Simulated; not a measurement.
Ge V, 28 electrons, occupied as [Ar] 3d10.

Method: scalar-relativistic Kohn-Sham, PBE, spin-unpolarised, spherical densities, finite nucleus; Fermi nuclear charge, rms radius 4.0742 fm; computed with a radial shooting solver on a logarithmic mesh with Libxc functionals.

Energy parts (Ry):
total: -4189.99569
kinetic: 4266.03374
electron-nucleus: -9996.55395
Hartree: 1697.18893
exchange-correlation: -156.66441

Orbitals (lengths in bohr, moments of r in powers of bohr; r(max) is where P^2 peaks):
| orbital | occ. | eigenvalue (Ry) | <r^4> | r(max) |
|---|---|---|---|---|
| 1s | 2 | -809.3153 | 0.00002275 | 0.03073 |
| 2s | 2 | -104.4425 | 0.004691 | 0.1760 |
| 2p | 6 | -91.72949 | 0.003440 | 0.1412 |
| 3s | 2 | -15.99672 | 0.3234 | 0.5425 |
| 3p | 6 | -12.10814 | 0.4139 | 0.5432 |
| 3d | 10 | -5.73552 | 0.9493 | 0.5030 |
| 4s | 0 | -3.84372 | 18.18 | 1.575 |
| 4p | 0 | -3.00854 | 30.58 | 1.778 |

The highest occupied level is 3d at -78.036 eV. The electron density at the nucleus is 3.206e+04 e/bohr^3 (large components only).

Cost: the calculation behind this took 2.6 s of wall time on one thread (processor not recorded).
